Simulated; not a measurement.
Ba4+, configuration [Kr] 4d10 5s2 5p3 5d1 (not the ground configuration).

Method: Dirac Kohn-Sham, B86b exchange with PBE correlation, spin-unpolarised, spherical densities, point nucleus; open shells fill j = l - 1/2 first; computed with a radial shooting solver on a logarithmic mesh with Libxc functionals.

Energy parts (hartree):
part                       energy
total                  -8135.7861
kinetic                 8686.1477
electron-nucleus      -19707.0290
Hartree                 3082.7981
exchange-correlation    -197.7029

Orbitals (lengths in bohr, moments of r in powers of bohr; r(90%) holds 90 % of the orbital's charge):
| orbital | occ. | eigenvalue (hartree) | r(90%) | <r^4> | small-component weight |
|---|---|---|---|---|---|
| 1s1/2 | 2 | -1369.913 | 0.0461 | 2.073e-06 | 4.28e-02 |
| 2s1/2 | 2 | -217.7596 | 0.170 | 0.0003457 | 9.24e-03 |
| 2p1/2 | 2 | -205.2058 | 0.151 | 0.0002188 | 9.27e-03 |
| 2p3/2 | 4 | -191.1729 | 0.159 | 0.0002685 | 8.75e-03 |
| 3s1/2 | 2 | -47.19772 | 0.429 | 0.01437 | 2.79e-03 |
| 3p1/2 | 2 | -41.93053 | 0.423 | 0.01350 | 2.73e-03 |
| 3p3/2 | 4 | -39.21767 | 0.440 | 0.01578 | 2.59e-03 |
| 3d3/2 | 4 | -29.98139 | 0.414 | 0.01237 | 2.47e-03 |
| 3d5/2 | 6 | -29.40315 | 0.420 | 0.01299 | 2.43e-03 |
| 4s1/2 | 2 | -10.49533 | 0.968 | 0.3812 | 8.42e-04 |
| 4p1/2 | 2 | -8.57929 | 1.01 | 0.4549 | 7.78e-04 |
| 4p3/2 | 4 | -8.01253 | 1.05 | 0.5288 | 7.33e-04 |
| 4d3/2 | 4 | -4.88037 | 1.19 | 0.8573 | 5.94e-04 |
| 4d5/2 | 6 | -4.78348 | 1.20 | 0.8995 | 5.82e-04 |
| 5s1/2 | 2 | -2.63347 | 2.23 | 10.75 | 1.98e-04 |
| 5p1/2 | 2 | -2.09466 | 2.47 | 16.13 | 1.65e-04 |
| 5p3/2 | 1 | -2.00145 | 2.56 | 18.48 | 1.55e-04 |
| 5d3/2 | 1 | -1.23954 | 3.30 | 50.36 | 1.00e-04 |
| 5d5/2 | 0 | -1.22746 | 3.33 | 52.18 | 9.88e-05 |

The highest occupied level is 5d3/2 at -33.730 eV. Summed over all electrons, <r^2> = 35.10 bohr^2, which gives a Langevin (diamagnetic) susceptibility term of -27.8 x 10^-6 cm^3/mol.

The run behind this took 0.14 s of wall time on one thread (processor not recorded).
